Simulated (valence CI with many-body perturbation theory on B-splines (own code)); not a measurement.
## Ac⁵⁰⁺ in brief

Computed by valence CI with perturbative core correlation (CI+MBPT): three valence electrons over a frozen Dirac-Fock core [Kr], radial functions for each j: 7 s, 7 p, 8 d, 6 f, 4 g, 1 h, with the one-electron correlation potential Σ1 (screened to all orders), the two-electron term Σ2, the three-electron term Σ3, Breit, model QED; selected single and double excitations, second order for the rest, scaled by the run's own slope (own B-spline code, finite nucleus).

No measured spectrum was set against this ion. As an estimate, large intervals hold to a few tenths of a per cent, small ones and those within an open d or f shell to about a per cent. Only levels of the ground parity were solved; by the run's estimate the other parity begins above the list, which can be wrong where configurations are misplaced.

Levels are named by their leading jj configuration (3d3/2^4 stands for four electrons in 3d with j = 3/2), which in mixed levels can hold well under half, so a name can repeat and another be missing.

Rates and lifetimes use the calculated energies. Strong lines usually hold to 10 to 20 %, long lifetimes can be off by a factor of two.

Q: What is the ground level?

A: (4d3/2^3) J=3/2, composition 41 % 4d3 4F + 41 % 4d3 2D + 12 % 4d3 2P, g = 0.742.

Q: Name the longest-lived excited levels whose lifetime is computed, and their main decay.

A: (4d3/2^2 4d5/2) J=9/2 at 407250 cm⁻¹ lives 4770 s, mostly by E2 to (4d3/2^2 4d5/2) J=5/2.

Q: What is the ionisation energy?

A: 2834.2 eV; NIST lists 2833 ± 4 eV (theoretical).

Q: How well does LS coupling describe the low levels?

A: Among the lowest 19 levels the leading LS term, summed over configurations, holds 57 % on average. For single configurations the figures are 57 % in LS and 99 % in jj coupling. Terms mix most in the J = 3/2 level at 386460 cm⁻¹, where the leading one holds 38 %.

Timing: the calculation behind this took 38 s (wall time) on one thread of Arm Neoverse V1. The host was shared with other jobs.
